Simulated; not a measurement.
Consider the cleavage of the B–Si bond: `O[SiH2]B(F)Cl` + `CC(C)N` → `CC(C)NB(F)Cl` + silanol.

Computed with an electronic-structure code on PBE0-D4/def2-TZVP structures; ΔE is electronic, products minus reactants. CCSD(T)/CBS is the MP2 limit (def2-TZVPP, def2-QZVPP) plus CCSD(T) − MP2 in def2-TZVPP, frozen cores. DFT in def2-TZVPP. Each species was taken in one conformer, which may not be the lowest.

CCSD(T)/CBS gives -1.55 eV.

Q: Another level gave -1.51 eV. Which?
A. PBE/def2-TZVPP
B. CCSD(T)/def2-TZVPP
C. SCS-MP2/def2-TZVPP
D. PBE0-D4/def2-TZVPP

A: D. PBE0-D4 -1.51, CCSD(T)/def2-TZVPP -1.58, SCS-MP2/def2-TZVPP -1.64, PBE -1.41 eV.

Largest T1 diagnostic among the species: 0.013.

From PBE to PBE0 (25 % exact exchange), in def2-TZVPP and without D4, ΔE moves by −0.08 eV.

CCSD(T)/CBS has its own doubt, a few kJ/mol and more with outer-core shells, so smaller differences from it don't rank the levels.

Wall times of runs on species here: PBE0-D4/def2-TZVP vibrational analysis (3 runs), 22 s to 2.8 min each. They ran on 2 to 4 threads of Arm Neoverse V1 or Arm Neoverse V2 (where recorded). Some shared hosts; development build.
